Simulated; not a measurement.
AlMe3 adduct: PBE-D4/def2-TZVP single points on relaxed structures, gas phase. Binding counts from free atoms in the multiplicity of their measured ground term, without zero-point energy. The structures are stationary points that may keep the symmetry of their start.

Q: Estimate the order by binding per atom (eV), lowest first.
A. Al(SeMe2)Me3 (C5H15AlSe) (singlet)
B. Al(NHMe2)Me3 (C5H16AlN) (singlet)

A: A (3.78), B (3.86).

In full:

```csv
species,atoms,state,geometry,HOMO (eV),LUMO (eV),gap (eV),binding per atom (eV),point group (within 0.1 Å)
Al(SeMe2)Me3 (C5H15AlSe),22,singlet,PBE-D4/def2-SVP,-5.68,-1.28,4.40,3.78,–
Al(SMe2)Me3 (C5H15AlS),22,singlet,PBE-D4/def2-SVP,-5.67,-0.92,4.75,3.81,–
Al(NHMe2)Me3 (C5H16AlN),23,singlet,PBE0-D4/def2-SVP,-5.50,-0.44,5.06,3.86,–
```

The gap (eV) runs from 4.40 (Al(SeMe2)Me3) to 5.06 (Al(NHMe2)Me3).

Time and hardware: 10 of the runs behind this (inputs of 22 to 23 atoms) took 1.9 to 39 s of wall time each (median 8 s), on one NVIDIA H100 GPU, with 2 threads of AMD EPYC 7R13. The hosts and some GPUs were shared with other jobs. The program was a development build.
